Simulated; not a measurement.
Reactions of C2H8GaN (`C[N](C)[GaH2]`).

Calculated with an electronic-structure code (gas phase, PBE0-D4/def2-TZVP geometries, no zero-point term in ΔE). CCSD(T)/CBS is the MP2 limit (def2-TZVPP, def2-QZVPP) plus CCSD(T) − MP2 in def2-TZVPP, frozen cores. This one scheme is used for every species, atoms too. Functionals use def2-TZVPP. B3LYP here is the variant with VWN-RPA as its local correlation; programs differ in this. Open shells (•) are unrestricted, without spin–orbit coupling. Spin–orbit coupling would lower the free atoms: a little for F. def2 core potentials past Kr. For Br, Ga, Sn outer-core shells are correlated without core-valence functions, so the limit isn't a true one: a few kJ/mol of doubt a bond, and 10 to 20 or more in all where bonds break to atoms. Scalar relativity is left out up to krypton. One conformer a species, not always the lowest.

| reaction | CCSD(T)/CBS(def2) (kJ/mol) |
| --- | --- |
| `C[N](C)[GaH2]` + HBr → `[GaH2][Br]` + `CNC` | -79 |
| `C[N](C)[GaH2]` → `C[CH2][GaH][NH2]` | -91 |
| `C[N](C)[GaH2]` + F• → `C[N](C)[GaH]`• + H–F | -224 |
| `C[N](C)[GaH2]` + H• → `C[N](C)[GaH]`• + H₂ | -88 |
| `C[N](C)[GaH2]` → `[GaH3]` + `C=NC` | 176 |
| `C[N](C)[GaH2]` → `C[N](C)[GaH]`• + H• | ? |
| `C[N](C)[GaH2]` + `[OH]`• → `C[N](C)[GaH]`• + H₂O | -157 |
| `C[N](C)[GaH2]` + `[CH3][AlH2]` → `[AlH2][CH2][GaH2]` + `CNC` | ? |
| `C[N](C)[GaH2]` + `F[C](F)F`• → `C[N](C)[GaH]`• + `FC(F)F` | -107 |
| `C[N](C)[GaH2]` + `[OH][SnH2][SH]` → `C[O][SnH2][SH]` + `C[NH][GaH2]` | ? |

(1) Fill in the missing values. (Best estimate.)

Largest T1 diagnostic: 0.016, for `C[N](C)[GaH]`•.

Results:

(1) The program gave: `C[N](C)[GaH2]` → `C[N](C)[GaH]`• + H•: +372.4 kJ/mol; `C[N](C)[GaH2]` + `[CH3][AlH2]` → `[AlH2][CH2][GaH2]` + `CNC`: +43.9 kJ/mol; `C[N](C)[GaH2]` + `[OH][SnH2][SH]` → `C[O][SnH2][SH]` + `C[NH][GaH2]`: +38.2 kJ/mol.

Wall-clock times of runs on species here (2 to 12 atoms): PBE0-D4/def2-TZVPP single point (19 runs), 0.05 to 13 s each; PBE0-D4/def2-TZVP vibrational analysis (17 runs), 0.15 s to 2.8 min each. They ran on 2 to 4 threads of various AMD EPYC, Arm Neoverse and Intel Xeon processors (where recorded). Some hosts were shared, and the program was a development build.
